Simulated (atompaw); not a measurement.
# Pd: PAW (atompaw) pseudisation with PBE, scalar-relativistic reference atom.

atompaw 4.2.0.5 input, output lines left out:

```
Pd 46
GGA-PBE scalarrelativistic loggrid 1500 logderivrange -9 5 351
5 5 4 0 0 0
5 0 0
5 1 0
4 2 9
0 0 0
c
c
c
v
v
c
c
v
v
c
v
2
1.95 1.55 1.45 1.85
n
n
y
1.2
n
custom polynom vanderbiltortho gaussian
3 0 troulliermartins
1.25
1.95
1.90
1.95
1.95
1.95
```

All-electron outer shells of the reference configuration (PBE, scalar-relativistic, ld1.x):

| shell | level (eV) | outermost node (bohr) | outermost maximum (bohr) |
| --- | --- | --- | --- |
| 3d | -336.91 | – | 0.28 |
| 4s | -96.68 | 0.45 | 0.85 |
| 4p | -62.47 | 0.46 | 0.91 |
| 4d | -14.61 | 0.45 | 1.09 |
| 5s | -11.04 | 1.14 | 2.45 |
| 5p | -6.25 | 1.29 | 3.15 |

(1) Estimate the cutoffs (Ry, on a coarse ladder) from which the occupation-weighted sum of valence levels, in a spherical-Bessel basis at the reference potential, stays within 10 and 1 mRy of its value at 400 Ry.

(2) Does the potential have ghost states?

(3) Is the overlap operator S = 1 + Σ q|β⟩⟨β| positive definite (Bessel basis up to 400 Ry)?

Answers

(1) 40 Ry and 70 Ry.

(2) No extra level below or beside the all-electron valence levels (s, p, d, f tested).

(3) Yes: its lowest eigenvalue is 0.57 (s channel).

Timing: the atompaw run behind this needed 1.9 s on one thread (processor not recorded).
